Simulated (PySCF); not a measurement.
Spectrum to structure. Method: TDDFT CAM-B3LYP/def2-SVPD, vertical, gas phase, core orbitals frozen in the response in PySCF 2.14.0, density-fitted response routines. Geometries: GFN2-xTB, one conformer each.

```tsv
state	E (eV)	f	main configurations (H = HOMO, L = LUMO)
S1	5.41	0.0011	H-1→L (87%)
S2	5.59	0.228	H→L (96%)
S3	5.87	0.0002	H→L+1 (85%), H→L+2 (10%)
S4	6.76	0.0011	H→L+3 (54%), H→L+2 (36%)
S5	7.04	0.025	H→L+2 (37%), H→L+3 (36%), H→L+4 (14%)
S6	7.29	0.0014	H-2→L (71%), H-2→L+5 (10%), H-1→L+5 (8%)
S7	7.29	0.026	H-1→L+1 (91%)
S8	7.31	0.083	H→L+5 (89%)
```

Triplets computed (Tamm–Dancoff): 3.88, 4.92, 5.72 eV.

Orbital energies (eV): HOMO-3 -10.78, HOMO-2 -10.35, HOMO-1 -9.20, HOMO -7.73, LUMO 0.79, LUMO+1 0.93, LUMO+2 1.84.

Question: Which structure fits? All have the formula C5H7NO.
A. `O=CN[C@H]1C=CC1`
B. `CC(=O)NC1=CC1`
C. `[H]/N=C\CC(=O)C=C`
D. `CCc1ncco1`

Answer: B. Its S1 lies at 5.41 eV; the nearest of the others has S1 at 5.78 eV. S1 is HOMO-1→LUMO (87%). Löwdin shares by element: HOMO carbon 64% or more, nitrogen 15% (atoms not listed hold the other 21%); LUMO carbon 52% or more, oxygen 21% (atoms not listed hold the other 27%). At the same level the other candidates give, for their lowest levels:
- `CCc1ncco1`: 6.33 eV (f 0.247); 6.61 eV (f 0.003); 6.78 eV (f 0.017); 7.40 eV (f 0.044); 7.52 eV (f 0.012); T1 4.19 eV; HOMO -8.27, LUMO 1.05 eV
- `[H]/N=C\CC(=O)C=C`: 3.75 eV (f 0.003); 4.97 eV (f 0.005); 5.96 eV (f 0.276); 6.09 eV (f 0.018); 7.01 eV (f 0.010); T1 3.28 eV; HOMO -8.93, LUMO -1.04 eV
- `O=CN[C@H]1C=CC1`: 5.78 eV (f 0.002); 6.49 eV (f 0.042); 6.91 eV (f 0.054); 7.10 eV (f 0.037); 7.28 eV (f 0.236); T1 4.35 eV; HOMO -8.68, LUMO 0.94 eV

Shape of the structure used: `[CH3:1][C:2](=[O:3])[NH:4][C:5]1=[CH:6][CH2:7]1`: C1–C2–N4–C5 180°, C2–N4–C5–C6 0°.

Run times: 4 timed runs behind this (TDDFT CAM-B3LYP/def2-SVPD; inputs of 14 atoms) took 28 to 82 s of wall time each, on one thread of Intel Xeon at 2.5 GHz (where recorded). Some hosts were shared, so the times are rough.
